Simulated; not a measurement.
A short molecular-dynamics run on Cu(hfac)(C2Me2) (C₉H₇CuF₆O₂).

```yaml
crystal:
  periodic: [false, false, false]
  atoms:
    - {symbol: Cu, position_ang: [-0.470442, -0.697444, 0.004538]}
    - {symbol: O, position_ang: [1.302572, -0.303035, -0.731558]}
    - {symbol: C, position_ang: [1.826913, 0.847640, -0.623675]}
    - {symbol: C, position_ang: [3.218432, 0.948320, -1.286810]}
    - {symbol: F, position_ang: [4.018407, -0.042659, -0.847252]}
    - {symbol: F, position_ang: [3.834999, 2.124525, -1.035421]}
    - {symbol: F, position_ang: [3.095823, 0.823495, -2.626269]}
    - {symbol: C, position_ang: [1.292696, 2.001192, -0.013526]}
    - {symbol: C, position_ang: [0.008151, 2.042846, 0.567678]}
    - {symbol: C, position_ang: [-0.491980, 3.392202, 1.130363]}
    - {symbol: F, position_ang: [-1.044395, 3.220254, 2.345714]}
    - {symbol: F, position_ang: [-1.435976, 3.904810, 0.309873]}
    - {symbol: F, position_ang: [0.495955, 4.307601, 1.245639]}
    - {symbol: O, position_ang: [-0.842620, 1.106985, 0.671263]}
    - {symbol: H, position_ang: [1.898458, 2.913496, -0.003815]}
    - {symbol: C, position_ang: [-0.976644, -2.585437, -0.229333]}
    - {symbol: C, position_ang: [-0.170792, -3.632119, -0.876614]}
    - {symbol: C, position_ang: [-1.914966, -1.987058, 0.374573]}
    - {symbol: C, position_ang: [-3.190088, -1.719459, 1.058019]}
    - {symbol: H, position_ang: [0.817212, -3.737872, -0.384943]}
    - {symbol: H, position_ang: [-0.691956, -4.611026, -0.832496]}
    - {symbol: H, position_ang: [0.023737, -3.386599, -1.940201]}
    - {symbol: H, position_ang: [-3.759896, -2.660537, 1.205138]}
    - {symbol: H, position_ang: [-3.818623, -1.019802, 0.470464]}
    - {symbol: H, position_ang: [-3.024975, -1.250320, 2.048641]}
basis:
  gaussian: {orbitals: def2-SVP}
magnetization: {spin_polarized: true, initial_magnetization: 0}
hamiltonian: {xc: {name: r2SCAN}, dispersion: d4}
md: {timestep: 2 fs, n_steps: 25, ensemble: nvt_nose_hoover, temperature: 300, initial_velocities: maxwell_boltzmann, seed: 935}
scf: {omitted_lower_state_checks: [starts]}
```

```sh
$ dft run in.yaml --threads 2 --pin off --events-out ev --progress --plain --max-ram 31744MiB --backend cuda --devices 0, --max-vram 18GiB
```

```csv
step,time (fs),potential energy (eV),kinetic (eV),T (K),conserved (eV)
0,0.0,-74441.1465,0.8919,300,-74440.2546
1,2.0,-74441.0043,0.7681,258,-74440.2363
2,4.0,-74440.8218,0.5887,198,-74440.2332
3,6.0,-74440.6670,0.4373,147,-74440.2299
4,8.0,-74440.6122,0.3924,132,-74440.2204
5,10.0,-74440.7441,0.5023,169,-74440.2429
6,12.0,-74440.7891,0.5574,187,-74440.2337
7,14.0,-74440.8249,0.5866,197,-74440.2414
8,16.0,-74440.7621,0.5259,177,-74440.2405
9,18.0,-74440.6382,0.4189,141,-74440.2248
10,20.0,-74440.6346,0.4029,136,-74440.2384
11,22.0,-74440.6069,0.3865,130,-74440.2285
12,24.0,-74440.6548,0.4271,144,-74440.2373
13,26.0,-74440.6616,0.4315,145,-74440.2416
14,28.0,-74440.5924,0.3789,127,-74440.2270
15,30.0,-74440.6000,0.3761,126,-74440.2393
16,32.0,-74440.5623,0.3533,119,-74440.2265
17,34.0,-74440.6152,0.3983,134,-74440.2367
18,36.0,-74440.6332,0.4176,140,-74440.2381
19,38.0,-74440.6120,0.4099,138,-74440.2275
20,40.0,-74440.6605,0.4497,151,-74440.2395
21,42.0,-74440.6461,0.4515,152,-74440.2268
22,44.0,-74440.7113,0.5118,172,-74440.2358
23,46.0,-74440.7390,0.5387,181,-74440.2412
24,48.0,-74440.6850,0.5036,169,-74440.2269
25,50.0,-74440.6970,0.5089,171,-74440.2385
```

Velocities are drawn at the set temperature; a run this short doesn't reach equilibrium.

Frames (Å, forces in eV/Å):

```xyz
25
time=0.0 fs
Cu   -0.470   -0.697    0.005    0.004    0.001    0.005
O     1.303   -0.303   -0.732    0.118    0.550    0.110
C     1.827    0.848   -0.624   -0.173   -0.317   -0.023
C     3.218    0.948   -1.287    0.157   -0.020   -0.079
F     4.018   -0.043   -0.847   -0.283    0.389   -0.184
F     3.835    2.125   -1.035   -0.214   -0.454   -0.115
F     3.096    0.823   -2.626    0.074    0.041    0.507
C     1.293    2.001   -0.014    0.019    0.033    0.001
C     0.008    2.043    0.568   -0.235   -0.283    0.008
C    -0.492    3.392    1.130   -0.078    0.135    0.073
F    -1.044    3.220    2.346    0.209    0.096   -0.464
F    -1.436    3.905    0.310    0.344   -0.179    0.332
F     0.496    4.308    1.246   -0.396   -0.326   -0.039
O    -0.843    1.107    0.671    0.464    0.328   -0.115
H     1.898    2.913   -0.004   -0.127   -0.187   -0.005
C    -0.977   -2.585   -0.229   -0.404    0.315    0.277
C    -0.171   -3.632   -0.877    0.123   -0.105   -0.088
C    -1.915   -1.987    0.375    0.456   -0.232   -0.279
C    -3.190   -1.719    1.058   -0.152    0.065    0.084
H     0.817   -3.738   -0.385   -0.231    0.031   -0.101
H    -0.692   -4.611   -0.832    0.104    0.229   -0.002
H     0.024   -3.387   -1.940   -0.056   -0.044    0.244
H    -3.760   -2.661    1.205    0.143    0.205   -0.043
H    -3.819   -1.020    0.470    0.158   -0.159    0.123
H    -3.025   -1.250    2.049   -0.023   -0.111   -0.227
25
time=6.0 fs
Cu   -0.479   -0.701   -0.005    0.267    0.185   -0.014
O     1.301   -0.285   -0.734    0.006    0.734    0.424
C     1.813    0.870   -0.614    1.139   -0.419   -0.888
C     3.228    0.983   -1.303    0.116   -1.966    1.568
F     4.053   -0.059   -0.849   -1.147    1.292   -0.583
F     3.872    2.111   -1.020   -0.121    0.168   -0.382
F     3.077    0.819   -2.607    0.267    0.299   -0.373
C     1.310    2.042   -0.040   -1.817   -0.401    0.464
C     0.010    2.025    0.571   -0.972    0.337    0.002
C    -0.517    3.396    1.162    1.018   -0.542   -2.400
F    -1.018    3.260    2.343   -0.963   -0.215    1.224
F    -1.462    3.904    0.298    0.768   -0.302    0.953
F     0.503    4.269    1.249   -0.250    0.348   -0.164
O    -0.869    1.094    0.675    1.618    0.843   -0.172
H     1.800    3.010   -0.190    0.161   -0.336    0.342
C    -0.976   -2.588   -0.229    0.268   -0.446    0.093
C    -0.201   -3.643   -0.890    0.576   -0.096    1.067
C    -1.874   -1.978    0.397   -1.298    0.168    0.767
C    -3.198   -1.739    1.076    1.017   -0.445   -1.422
H     0.780   -3.787   -0.394   -0.122    0.249    0.100
H    -0.668   -4.655   -0.814   -0.145    0.631   -0.616
H     0.067   -3.246   -1.862   -0.094   -0.557   -0.902
H    -3.701   -2.704    1.239   -0.048    0.070    0.030
H    -3.788   -1.119    0.382   -0.240    0.015    0.253
H    -3.063   -1.217    2.009   -0.002    0.385    0.626
25
time=12.0 fs
Cu   -0.487   -0.703   -0.014    0.390    0.267    0.048
O     1.298   -0.252   -0.729   -0.135   -0.110    0.273
C     1.827    0.884   -0.626    0.338    0.651    0.094
C     3.241    0.968   -1.280    0.318   -1.098    0.793
F     4.068   -0.053   -0.860   -1.048    0.795   -0.314
F     3.906    2.098   -1.010   -0.396    0.018   -0.351
F     3.063    0.820   -2.592    0.363    0.276   -0.240
C     1.280    2.068   -0.056   -1.105   -1.511   -0.074
C    -0.012    2.018    0.573    0.141    1.242   -0.561
C    -0.517    3.386    1.135    0.300   -0.255   -0.495
F    -1.008    3.297    2.359   -0.782   -0.494    0.249
F    -1.474    3.899    0.302    0.807   -0.253    0.723
F     0.505    4.236    1.248    0.085    0.693   -0.591
O    -0.864    1.096    0.675    0.631   -0.257    0.011
H     1.758    3.021   -0.263    0.221    0.073    0.484
C    -0.974   -2.597   -0.223   -0.913    0.595    0.611
C    -0.213   -3.646   -0.889    0.739    1.137   -1.220
C    -1.861   -1.969    0.435    0.127   -0.664   -0.414
C    -3.180   -1.762    1.069    0.307    0.774    0.704
H     0.734   -3.772   -0.366    0.398   -0.268    0.137
H    -0.728   -4.594   -0.962   -0.450   -0.538    0.103
H     0.057   -3.305   -1.935   -0.213   -0.390    0.823
H    -3.655   -2.728    1.285   -0.018   -0.099    0.100
H    -3.826   -1.212    0.370   -0.107    0.066    0.015
H    -3.120   -1.143    2.020    0.000   -0.649   -0.906
25
time=18.0 fs
Cu   -0.492   -0.704   -0.022    0.504    0.453    0.141
O     1.294   -0.220   -0.718    0.146   -0.349   -0.025
C     1.848    0.910   -0.635   -1.154   -0.335    0.945
C     3.262    0.926   -1.237   -0.348    1.800   -1.205
F     4.065   -0.035   -0.877    0.069   -1.038    0.518
F     3.933    2.086   -1.007   -0.574   -0.265   -0.097
F     3.055    0.826   -2.582    0.369    0.059    0.358
C     1.223    2.060   -0.075    1.207   -0.038   -0.552
C    -0.033    2.042    0.560    0.341   -0.210   -0.687
C    -0.509    3.370    1.095   -0.564    0.835    2.164
F    -1.011    3.324    2.379   -0.147   -0.815   -1.149
F    -1.472    3.889    0.318    0.425   -0.020    0.051
F     0.509    4.215    1.237    0.266    0.776   -0.807
O    -0.845    1.095    0.675   -0.289   -0.506    0.146
H     1.767    3.007   -0.172   -0.096   -0.207    0.310
C    -0.990   -2.595   -0.204    0.671   -0.265   -0.719
C    -0.211   -3.636   -0.902   -0.657   -0.926    0.842
C    -1.851   -1.975    0.465   -0.266   -0.099   -0.366
C    -3.156   -1.777    1.065   -1.102   -0.619   -0.319
H     0.733   -3.831   -0.331   -0.567   -0.247   -0.460
H    -0.851   -4.555   -1.067    0.581    0.400    0.835
H     0.027   -3.427   -1.929    0.496    0.906   -0.732
H    -3.600   -2.752    1.354    0.144    0.133   -0.044
H    -3.883   -1.301    0.377    0.299   -0.083   -0.130
H    -3.160   -1.152    1.932    0.247    0.658    0.981
25
time=24.0 fs
Cu   -0.495   -0.703   -0.031    0.471    0.361    0.210
O     1.293   -0.197   -0.707   -0.041   -0.956   -0.227
C     1.842    0.928   -0.621   -0.427   -1.053    0.341
C     3.272    0.929   -1.223   -1.040    1.927   -1.253
F     4.062   -0.033   -0.884    0.379   -1.565    0.792
F     3.950    2.071   -1.006   -0.335    0.267    0.080
F     3.054    0.833   -2.565    0.250    0.055    0.160
C     1.195    2.048   -0.106    1.371    1.401    0.315
C    -0.046    2.059    0.530   -0.224   -1.442    0.158
C    -0.514    3.375    1.111   -0.087    0.348    1.576
F    -1.018    3.337    2.380    0.047   -0.804   -0.875
F    -1.463    3.878    0.336   -0.244    0.436   -0.378
F     0.518    4.208    1.212    0.243    0.928   -0.402
O    -0.831    1.084    0.678   -0.424    0.118   -0.006
H     1.774    2.961    0.012    0.140    0.066   -0.325
C    -0.990   -2.597   -0.202    1.009   -0.011   -0.392
C    -0.221   -3.636   -0.912   -0.381    0.464   -0.458
C    -1.846   -1.985    0.483   -0.024   -0.102   -0.612
C    -3.158   -1.794    1.069   -0.333    0.430    1.146
H     0.661   -3.975   -0.377    0.489    0.163    0.343
H    -0.876   -4.500   -0.957   -0.288   -0.599   -0.365
H     0.091   -3.336   -1.947   -0.276   -0.120    0.682
H    -3.521   -2.768    1.424   -0.194   -0.075    0.049
H    -3.872   -1.398    0.334   -0.011    0.070   -0.036
H    -3.132   -1.100    1.947   -0.069   -0.307   -0.522
25
time=30.0 fs
Cu   -0.495   -0.700   -0.038    0.354    0.054    0.241
O     1.290   -0.194   -0.701   -0.358   -1.472   -0.231
C     1.825    0.921   -0.596    0.638    0.210   -0.446
C     3.256    0.979   -1.242   -0.095   -1.506    0.557
F     4.064   -0.057   -0.879   -0.822    0.184    0.213
F     3.962    2.060   -1.003   -0.038    1.155    0.118
F     3.057    0.841   -2.547    0.024    0.286   -0.763
C     1.203    2.071   -0.129    0.162    0.502    0.921
C    -0.061    2.043    0.503    0.660    0.352    1.107
C    -0.520    3.389    1.165    0.818   -0.758   -1.769
F    -1.024    3.335    2.368   -0.221   -0.525    0.874
F    -1.457    3.876    0.348   -0.425    0.614   -0.219
F     0.531    4.218    1.180   -0.117    0.762    0.286
O    -0.827    1.073    0.681   -0.698   -0.213   -0.206
H     1.818    2.933    0.096    0.122    0.315   -0.490
C    -0.965   -2.598   -0.209   -0.276    0.731    0.751
C    -0.244   -3.639   -0.921    0.341   -0.687    0.443
C    -1.841   -1.999    0.484    0.227   -0.364   -0.688
C    -3.170   -1.809    1.095    0.629    0.076    0.161
H     0.642   -4.040   -0.378   -0.115    0.569   -0.004
H    -0.909   -4.530   -0.946    0.107    0.258   -0.763
H     0.116   -3.233   -1.881   -0.227   -0.575   -0.134
H    -3.493   -2.781    1.500   -0.212    0.111    0.038
H    -3.851   -1.481    0.295   -0.222    0.074    0.224
H    -3.120   -1.057    1.906   -0.256   -0.152   -0.224
25
time=36.0 fs
Cu   -0.493   -0.696   -0.043    0.256   -0.115    0.270
O     1.281   -0.220   -0.699    0.368    0.169    0.023
C     1.821    0.916   -0.583   -0.012    0.164   -0.665
C     3.238    0.994   -1.247    0.895   -2.123    1.186
F     4.052   -0.080   -0.869   -1.237    0.977   -0.058
F     3.971    2.069   -0.999   -0.437    0.614    0.063
F     3.061    0.855   -2.542   -0.090    0.303   -1.002
C     1.219    2.109   -0.126    0.062   -1.117    0.640
C    -0.059    2.033    0.507    0.857    0.889    1.138
C    -0.506    3.384    1.175    0.261   -0.229   -2.223
F    -1.034    3.324    2.369    0.208   -0.353    0.812
F    -1.458    3.884    0.357   -0.055    0.302   -0.017
F     0.541    4.241    1.152   -0.600    0.147    0.629
O    -0.836    1.060    0.679    0.001    0.442   -0.320
H     1.876    2.977    0.017   -0.447   -0.093   -0.268
C    -0.943   -2.583   -0.201    0.070   -0.430   -0.353
C    -0.261   -3.656   -0.918    0.043   -0.330    0.059
C    -1.835   -2.020    0.469   -1.374    0.515    0.649
C    -3.167   -1.824    1.120    0.362   -0.567   -1.027
H     0.635   -3.959   -0.352   -0.096   -0.290   -0.106
H    -0.930   -4.517   -1.158    0.261    0.289    0.484
H     0.084   -3.287   -1.874    0.374    0.239   -0.611
H    -3.527   -2.760    1.589    0.165    0.135   -0.044
H    -3.889   -1.546    0.327    0.051   -0.053    0.168
H    -3.176   -1.026    1.844    0.117    0.514    0.571
25
time=42.0 fs
Cu   -0.490   -0.693   -0.048    0.034   -0.271    0.358
O     1.279   -0.243   -0.697    0.761    1.241    0.194
C     1.818    0.914   -0.589   -0.216   -0.640   -0.415
C     3.242    0.953   -1.223    0.598    0.254   -0.256
F     4.019   -0.086   -0.859   -0.626    0.431    0.089
F     3.973    2.088   -0.993   -0.936   -0.730    0.124
F     3.063    0.873   -2.553    0.075    0.014    0.044
C     1.236    2.116   -0.106   -0.281   -1.701    0.189
C    -0.034    2.044    0.541    0.091   -0.588   -0.059
C    -0.486    3.375    1.129   -0.962    1.048    0.727
F    -1.039    3.306    2.382    1.112   -0.278   -1.015
F    -1.461    3.897    0.364    0.183   -0.061   -0.229
F     0.541    4.268    1.135   -0.800   -0.396    0.463
O    -0.844    1.057    0.671    0.997    1.548   -0.104
H     1.825    3.030   -0.147   -0.122   -0.037    0.142
C    -0.924   -2.576   -0.198   -1.136    0.024    0.065
C    -0.269   -3.672   -0.924    1.028    1.354   -1.437
C    -1.860   -2.031    0.466    0.429   -0.121   -0.391
C    -3.154   -1.843    1.131   -0.419    1.230    0.663
H     0.612   -3.966   -0.353    0.175   -0.616    0.023
H    -0.922   -4.476   -1.242   -0.520   -0.657    0.601
H     0.120   -3.324   -1.934   -0.106    0.056    1.006
H    -3.518   -2.722    1.679    0.289   -0.239    0.080
H    -3.934   -1.618    0.390   -0.004    0.006   -0.259
H    -3.200   -0.955    1.841    0.356   -0.871   -0.603
25
time=50.0 fs
Cu   -0.485   -0.691   -0.050   -0.083   -0.110    0.420
O     1.298   -0.242   -0.688   -0.192   -0.751   -0.018
C     1.813    0.891   -0.612    0.849    0.589    0.208
C     3.259    0.924   -1.208   -1.543    2.524   -1.425
F     3.962   -0.090   -0.842    0.917   -1.017    0.408
F     3.950    2.092   -0.981   -0.595   -1.111    0.272
F     3.070    0.898   -2.567    0.382   -0.335    0.481
C     1.248    2.061   -0.072   -0.150   -0.354   -0.176
C     0.002    2.040    0.580   -0.304    0.466   -0.981
C    -0.495    3.402    1.101    0.086   -0.125    1.608
F    -1.016    3.275    2.372    0.808    0.087   -1.055
F    -1.461    3.915    0.366   -0.382    0.034   -0.616
F     0.519    4.293    1.125   -0.448   -0.080    0.336
O    -0.827    1.097    0.658   -0.046   -0.154    0.420
H     1.698    3.024   -0.278    0.511    0.086    0.359
C    -0.938   -2.572   -0.195    0.645   -0.904   -0.689
C    -0.256   -3.669   -0.956    0.019   -0.178    1.022
C    -1.878   -2.048    0.448   -0.104    0.394    0.005
C    -3.153   -1.849    1.151    0.514    0.289    0.258
H     0.559   -4.179   -0.384   -0.189    0.669   -0.012
H    -0.990   -4.499   -1.071    0.178    0.482   -0.633
H     0.210   -3.274   -1.877   -0.376   -0.363   -0.044
H    -3.359   -2.720    1.790   -0.109   -0.039   -0.022
H    -3.960   -1.726    0.416   -0.161    0.074    0.058
H    -3.091   -0.953    1.800   -0.228   -0.175   -0.185
```

Run time 1.9 min (2 threads of AMD EPYC 7R13 on a shared host and a share (18 GiB) of an NVIDIA H100 80GB HBM3), peak host memory 1.2 GiB.
